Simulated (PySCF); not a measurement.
# Electron correlation in Ac⁷⁵⁺ (actinium, charge +75)

[Ne] 3s2 3p2, high-spin 3P determinant. Calculation: PySCF 2.14, in an even-tempered Gaussian basis (17 s from 25 bohr⁻², ratio 2.5; 12 p from 33 bohr⁻², ratio 2.5; 4 d from 120 bohr⁻², ratio 2.7; 4 f from 190 bohr⁻², ratio 2.7); the spin-free X2C one-electron Hamiltonian (Gaussian nucleus). Frozen: 1s2; 12 electrons correlated; the 17 highest virtual orbitals of each spin left out.

```csv
level,correlation energy (mhartree)
CCSD,-568.37
(T),-0.27
CCSD(T),-568.64
```

Diagnostics: T1 = 0.00015, D1 = 0.0007, largest double amplitude 0.020.

Question: Is a single reference adequate?

Answer: Yes, within this model without spin-orbit coupling: T1 lies below 0.03 and no double amplitude reaches 0.07.

At this charge the one-electron X2C treatment keeps the bare 1/r₁₂, with no two-electron picture change or Breit term. The effect here is smaller than on the frozen 1s shell; and a scalar Hamiltonian misses the large spin-orbit splitting of the p shells, which matters for ns² → np² pairs.

Spin-orbit coupling is strong in this species, so the high-spin LS determinant is a model state.
